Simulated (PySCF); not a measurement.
A species of formula C6H15O2P has this rotational fingerprint, computed with PBE0/pcSseg-1 in PySCF (dipole) on a GFN2-xTB geometry, gas phase:

* Rotational constants: A = 1675, B = 1240, C = 1093 MHz
* Dipole components: |μa| = 0.63 D, |μb| = 1.57 D, |μc| = 1.79 D
* Inertial defect: -246.74 u·Å²
* κ: -0.49

Question: Which candidate fits, each taken in the one conformer that was computed?
A. `[CH3:1][CH2:2][CH2:3][P@:4](=[O:5])([OH:6])[CH:7]([CH3:8])[CH3:9]` with C1–C2–C3–P4 -177°, C2–C3–P4–O5 48°, C3–P4–O6–H 127°, C3–P4–C7–C8 52°
B. `[CH3:1][CH2:2][CH2:3][CH2:4][P@@:5](=[O:6])([OH:7])[CH2:8][CH3:9]` with C1–C2–C3–C4 178°, C2–C3–C4–P5 176°, C3–C4–P5–O6 -47°, C4–P5–O7–H -128°, C4–P5–C8–C9 -55°
C. `[CH3:1][CH2:2][C:3]([CH3:4])([CH3:5])[P@@:6]([CH3:7])(=[O:8])[OH:9]` with C1–C2–C3–C4 -178°, C2–C3–P6–C7 -56°, C3–P6–O9–H -124°
D. `[CH3:1][CH2:2][P:3](=[O:4])([CH2:5][CH3:6])[CH2:7][O:8][CH3:9]` with C1–C2–P3–O4 173°, C2–P3–C5–C6 173°, C2–P3–C7–O8 64°, P3–C7–O8–C9 180°
E. `[CH3:1][O:2][CH2:3][P@:4]([CH3:5])(=[O:6])[CH:7]([CH3:8])[CH3:9]` with C1–O2–C3–P4 -69°, O2–C3–P4–C5 -157°, C3–P4–C7–C8 -173°
F. `[CH3:1][C:2]([CH3:3])([CH3:4])[CH2:5][P@H:6](=[O:7])[CH2:8][OH:9]` with C2–C5–P6–O7 -51°, C5–P6–C8–O9 73°, P6–C8–O9–H 49°

Answer: C. It is CCC(C)(C)[P@@](C)(=O)O, an asymmetric top, point group C1. The candidates at the same level (rigid rotor, commonest isotopes):

| SMILES | A (MHz) | B (MHz) | C (MHz) | μa (D) | μb (D) | μc (D) | Δ (u·Å²) | point group | rotor |
| --- | --- | --- | --- | --- | --- | --- | --- | --- | --- |
| CCP(=O)(CC)COC | 1421 | 1079 | 861.7 | 3.29 | 0.40 | 2.09 | -237.35 | C1 | asymmetric top |
| CC(C)(C)C[P@H](=O)CO | 2374 | 794.9 | 750.9 | 1.17 | 1.31 | 2.57 | -175.62 | C1 | near-prolate asymmetric top |
| CCC(C)(C)[P@@](C)(=O)O | 1675 | 1240 | 1093 | 0.63 | 1.57 | 1.79 | -246.74 | C1 | asymmetric top |
| CCCC[P@@](=O)(O)CC | 2456 | 648.2 | 591.7 | 0.22 | 2.51 | 0.80 | -131.41 | C1 | near-prolate asymmetric top |
| COC[P@](C)(=O)C(C)C | 1694 | 1083 | 936.3 | 0.75 | 1.42 | 2.26 | -225.35 | C1 | asymmetric top |
| CCC[P@](=O)(O)C(C)C | 1924 | 845.0 | 794.2 | 0.28 | 1.91 | 1.57 | -224.35 | C1 | near-prolate asymmetric top |

`CC(C)(C)C[P@H](=O)CO` has A 42 % too high; `CCC[P@](=O)(O)C(C)C` has B 32 % too low; `COC[P@](C)(=O)C(C)C` has C 14 % too low; `CCP(=O)(CC)COC` has C 21 % too low; `CCCC[P@@](=O)(O)CC` has B 48 % too low. No structure here is proved a minimum.

Time and hardware: 6 timed runs behind this (PBE0/pcSseg-1 NMR shielding; inputs of 24 atoms) took 55 s to 3.2 min of wall time each (median 2.5 min), on one thread (processor not recorded).
